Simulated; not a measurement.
All-electron atom: Bh2+ in [Rn] 5f14 6d4 7s1. Method: Dirac Kohn-Sham, LDA (Slater exchange, Perdew-Wang correlation), spin-unpolarised, spherical densities, point nucleus; open shells fill j = l - 1/2 first; computed with a radial shooting solver on a logarithmic mesh with Libxc functionals.

Normalised radial functions P(r) = r R(r) (large component), r in bohr:

| r | 6p3/2 | 5f5/2 |
|---|---|---|
| 0.001419 | 0.0044 | 0.0000 |
| 0.001939 | 0.0076 | 0.0000 |
| 0.00267 | 0.0132 | 0.0000 |
| 0.003647 | 0.0222 | 0.0000 |
| 0.004983 | 0.0366 | 0.0000 |
| 0.006862 | 0.0592 | 0.0001 |
| 0.009374 | 0.0908 | 0.0004 |
| 0.01291 | 0.1325 | 0.0012 |
| 0.01764 | 0.1750 | 0.0034 |
| 0.02409 | 0.2007 | 0.0094 |
| 0.03318 | 0.1759 | 0.0253 |
| 0.04533 | 0.0686 | 0.0626 |
| 0.06243 | -0.1166 | 0.1447 |
| 0.08528 | -0.2623 | 0.2894 |
| 0.1165 | -0.1956 | 0.4910 |
| 0.1604 | 0.1324 | 0.6628 |
| 0.2192 | 0.3735 | 0.6042 |
| 0.3019 | 0.1063 | 0.1489 |
| 0.4124 | -0.4294 | -0.5632 |
| 0.5634 | -0.4401 | -1.1178 |
| 0.7759 | 0.2778 | -1.1755 |
| 1.06 | 0.9200 | -0.8378 |
| 1.46 | 0.9373 | -0.4245 |
| 1.994 | 0.5440 | -0.1578 |
| 2.724 | 0.1900 | -0.0400 |
| 3.752 | 0.0348 | -0.0058 |
| 5.125 | 0.0030 | -0.0004 |
| 7.058 | 0.0001 | 0.0000 |
| 9.643 | 0.0000 | 0.0000 |

6p3/2: eigenvalue -55.825 eV, 4 radial nodes at r = 0.0515, 0.143, 0.321, 0.698 bohr, <r> = 1.40 bohr, 90 % of the charge inside 2.01 bohr. 5f5/2: eigenvalue -55.694 eV, 1 radial node at r = 0.324 bohr, <r> = 0.822 bohr, 90 % of the charge inside 1.26 bohr.

The calculation behind this took 0.34 s (wall time) on one thread of Arm Neoverse N1. The host was shared with other jobs.
